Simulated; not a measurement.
Values are calculated unless marked as measured or tabulated.
All-electron atom: Si4+ in [Ne]. Level of theory: non-relativistic Kohn-Sham, PBEsol, spin-polarised, spherical densities, point nucleus (a radial shooting solver on a logarithmic mesh with Libxc functionals).

Normalised radial functions P(r) = r R(r), r in bohr:

```
   r/bohr * 1s, o 2s, + 2p (the largest magnitude, 2.69, reaches the edge; | marks zero, & curves that meet)
 0.008852                             + o     *
   0.0119                             +  o      *
  0.01613                             +  o         *
  0.02169                             +   o           *
  0.02939                             |+   o              *
  0.03983                             |+    o                *
  0.05355                             | +   o                   *
  0.07258                             |  +  o                    *
  0.09758                             |   +o                    *
   0.1322                             | o   +               *
   0.1778                           o |        +      *
    0.241                      o      |        * +
   0.3266                 o           |   *        +
   0.4391               o             |*           +
    0.595                o            *          +
      0.8                    o        *       +
    1.084                         o   *   +
    1.458                           o * +
    1.976                             &
```

1s: eigenvalue -1832.5 eV, 0 radial nodes, <r> = 0.112 bohr, 90 % of the charge inside 0.200 bohr. 2s: eigenvalue -191.22 eV, 1 radial node at r = 0.153 bohr, <r> = 0.567 bohr, 90 % of the charge inside 0.891 bohr. 2p: eigenvalue -148.32 eV, 0 radial nodes, <r> = 0.532 bohr, 90 % of the charge inside 0.891 bohr.

Cost: the run behind this needed 0.06 s on one thread of Arm Neoverse V2. The host was shared with other jobs, which can slow a run.
